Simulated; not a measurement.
Starting geometry of a relaxation: WH3F3, start shape: trigonal prismatic.

```xyz
7

W      0.0000     0.0000     0.0771
H      1.5369     0.0000     1.4132
H     -0.7685     1.3310     1.4132
H     -0.7685    -1.3310     1.4132
F      1.7440     0.0000    -1.4389
F     -0.8720     1.5103    -1.4389
F     -0.8720    -1.5103    -1.4389
```
Charge 0, spin multiplicity 1.

The numbers are results of PBE0/def2-TZVP with def2 ECPs, restricted, not measurements.

After 9 energy evaluations the energy has fallen by 801.9 kJ/mol and the intended bonds are there, in a shape that is six-coordinate with largest angles of 127° and 127°. The end point (C3v): minimum.

Final distances W1–H2 1.673 Å, W1–H3 1.673 Å, W1–H4 1.673 Å, W1–F5 1.859 Å, W1–F6 1.859 Å, W1–F7 1.859 Å; angles at W1 63, 63, 63, 77, 77, 77, 105, 105, 105, 127, 127, 127, 127, 127, 127°.

Another start of this set ends 17.78 kJ/mol lower at this level (six-coordinate with largest angles of 165° and 162°, trans F/H and F/F respectively; that end against this one: F–W 1.82/1.91 against 1.86 Å; H–W 1.67/1.70/1.72 against 1.67 Å; F–W–F angles differing by up to 57°; Cs). Spin–orbit coupling is left out, which matters for heavy atoms. Bonds are judged by distance (1.2 times the sum of covalent radii, 1.32 for bridging hydrogen, 1.5 where pieces are held stiffly; atoms across a flat four-ring of two O, N, S or halogen bridges, and doubly bridged s-block atoms, are not joined).
